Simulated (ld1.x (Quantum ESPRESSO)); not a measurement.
PBE PAW dataset for Sr (Z = 38), scalar-relativistic all-electron reference.

- Element: strontium
- Generator: ld1.x (Quantum ESPRESSO) 7.5
- Type: PAW
- Functional: PBE
- Relativity: scalar-relativistic
- Frozen core: [Ar] 3d10
- Valence charge: 10
- Reference configuration: 4s2 4p6 4d0 5s2 5p0
- Partial waves: 4s (bound): rcut 2.55, rcutus 2.70 bohr; 5s (bound): rcut 2.55, rcutus 2.70 bohr; 4p (bound): rcut 2.10, rcutus 2.15 bohr; 5p (bound, empty): rcut 2.10, rcutus 2.15 bohr; 4d (bound, empty): rcut 2.15, rcutus 2.85 bohr; 4d channel at 1 Ry: rcut 2.15, rcutus 2.85 bohr
- Local potential: all-electron potential smoothed inside 2.05 bohr (lloc = -1)
- Core correction: Bessel-smoothed model core inside 1.70 bohr
- Augmentation charge: PSQ, inside the norm-conserving radii

All-electron outer shells of the reference configuration (PBE, scalar-relativistic, ld1.x):

```
shell  level (eV)  outermost node (bohr)  outermost maximum (bohr)
   3p     -256.15                   0.19                      0.43
   3d     -128.02                      –                      0.38
   4s      -40.90                   0.59                      1.19
   4p      -22.82                   0.61                      1.33
   5s       -3.53                   1.65                      3.72
   5p       -1.28                   1.96                      4.83
   4d       -1.28                   0.65                      2.12
```

Problem. Does the generator finish with these settings?

Solution. Yes, a potential is produced and its reference levels are reproduced.

Problem. Is the overlap operator S = 1 + Σ q|β⟩⟨β| positive definite (Bessel basis up to 400 Ry)?

Solution. No: its lowest eigenvalue is -0.021, in the p channel, so the generalised eigenproblem breaks down once the basis is large enough.

Problem. Tests: 4s2 4p6 4d0 5s1 5p0; 4s2 4p6 4d0 5s0 5p0; 4s2 4p6 4d0 5s1.5 5p0; 4s2 4p5 4d0 5s2 5p0; 4s2 4p6 4d0 5s1 5p1; 4s2 4p6 4d1 5s0 5p0; 4s2 4p6 4d0.5 5s1.5 5p0. Which has the largest error in its energy relative to the reference configuration, and how large is it?

Solution. 4s2 4p6 4d1 5s0 5p0, with +14 meV (all-electron minus pseudo) on +7.65 eV.

The ghost test of this file was not conclusive. Its overlap operator is not positive definite in a basis up to 400 Ry (lowest eigenvalue p -0.02), so the file is unfit for use: the generalised eigenproblem breaks down once the basis is large enough, and its test numbers describe a broken file.

Time and hardware: the run behind this needed 5.6 s of wall time on one thread (processor not recorded).
